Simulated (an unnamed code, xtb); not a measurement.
## Relative energy of two isomers of C4H4Mg

We compare X, `C1=[CH][Mg][CH]=C1`, a singlet, with Y, `C=CC#[C][MgH]`, a singlet. Both are isolated molecules in the gas phase, relaxed with PBE-D3(BJ)/def2-SVP.

Q: Which of the two would you expect CCSD(T)/def2-SVP + ΔMP2/def2-TZVPP electronic energies to favour?

A: Structure Y; the calculation gives E(Y) − E(X) = −11.7 kJ/mol.

The same difference at several levels:

| level | geometry | E(Y) − E(X) (kJ/mol) | departure from the last row (kJ/mol) | job, with rough time for the two |
| --- | --- | --- | --- | --- |
| GFN2-xTB | GFN2-xTB | −36.9 | −25.2 | optimisation |
| HF/STO-3G | GFN2-xTB | −9.7 | +2.0 | single point, 2.6 s |
| r2SCAN-D4/def2-SVP | GFN2-xTB | −6.9 | +4.8 | single point, 12 s |
| PBE-D3(BJ)/def2-SVP | PBE-D3(BJ)/def2-SVP | +1.1 | +12.8 | optimisation, 86 s |
| HF/def2-SVP | PBE-D3(BJ)/def2-SVP | −57.4 | −45.6 | part of the CCSD(T) run |
| MP2/def2-SVP | PBE-D3(BJ)/def2-SVP | −34.4 | −22.7 | part of the CCSD(T) run |
| CCSD(T)/def2-SVP | PBE-D3(BJ)/def2-SVP | −30.2 | −18.5 | single point |
| CCSD(T)/def2-SVP + ΔMP2/def2-TZVPP | PBE-D3(BJ)/def2-SVP | −11.7 |  | single point, 1.8 min |

As drawn, Y has 1 C≡C, 1 Mg–H in place of 1 C=C, 1 C–Mg, 1 C–H. Structure X has a 5-membered ring, Y no ring.

PBE-D3(BJ)/def2-SVP finds them nearly level. The largest departure from CCSD(T)/def2-SVP + ΔMP2/def2-TZVPP is that of HF/def2-SVP, 45.6 kJ/mol. The last row adds to CCSD(T) the change of the MP2 difference between the two basis sets, here +18.5 kJ/mol, a large step that makes the value less sure.

With harmonic frequencies from PBE-D3(BJ)/def2-SVP (ideal gas, rigid rotor, one conformer each, 298.15 K, 1 atm): the zero-point term adds −13.7 kJ/mol; ΔH is −21.5 and ΔG −32.4 kJ/mol.

The correlated steps freeze 5 core orbitals; the last core shell of Mg is correlated, in a basis made for valence electrons. Programs: unnamed code, xtb 6.7.1; the last row on 1 thread of Intel(R) Xeon(R) Processor @ 2.50GHz (Skylake/Cascade Lake) on a shared host.

Wall times with 9 atoms in the input: unnamed code (12 runs), 1.1 s to 3.8 min each. They ran on one thread of Intel Xeon at 2.5 GHz (Skylake/Cascade Lake). The times give a sense of scale, and aren't a controlled comparison. The machines were shared with other jobs. The unnamed code was a development build.
